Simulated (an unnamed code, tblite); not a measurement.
Forces on ZrMeF3 (CH3F3Zr) at its PBE0-D4/def2-SVP geometry. Charge 0, multiplicity 1.

In the def2 sets Zr takes a core potential; there is no spin–orbit coupling. The xTB rows come from tblite.

GFN1-xTB (tblite), largest force 1.31 eV/Å:

```xyz
8
positions Å, forces eV/Å
Zr    0.638    0.803   -0.232    0.666    0.838   -0.242
C    -0.696   -0.877    0.253    0.033    0.042   -0.012
H    -1.488   -0.989   -0.508    0.041    0.006    0.038
H    -1.188   -0.725    1.231    0.025   -0.006   -0.050
H    -0.137   -1.828    0.301   -0.027    0.049   -0.002
F     1.893    0.907    1.191   -0.883   -0.107   -0.958
F    -0.472    2.342   -0.342    0.727   -1.084    0.085
F     1.450    0.368   -1.894   -0.582    0.261    1.142
```

GFN2-xTB (tblite), largest force 0.69 eV/Å:

```
Zr 0.419 0.527 -0.152
C -0.006 -0.007 0.002
H -0.023 -0.005 -0.021
H -0.015 0.003 0.028
H 0.015 -0.028 0.002
F -0.417 -0.072 -0.425
F 0.308 -0.512 0.045
F -0.281 0.093 0.521
```

r2SCAN-D4/def2-TZVP (unnamed code), largest force 0.34 eV/Å:

```
Zr -0.050 -0.064 0.019
C -0.207 -0.261 0.075
H 0.190 0.018 0.191
H 0.115 -0.046 -0.240
H -0.146 0.227 -0.009
F 0.101 0.020 0.099
F -0.070 0.124 -0.011
F 0.068 -0.019 -0.124
```

Wall-clock times with 8 atoms in the input: r2SCAN-D4/def2-TZVP single point in the unnamed code, 3.2 s on 4 threads, on Arm Neoverse V2. The hosts were shared, and the unnamed code was a development build.
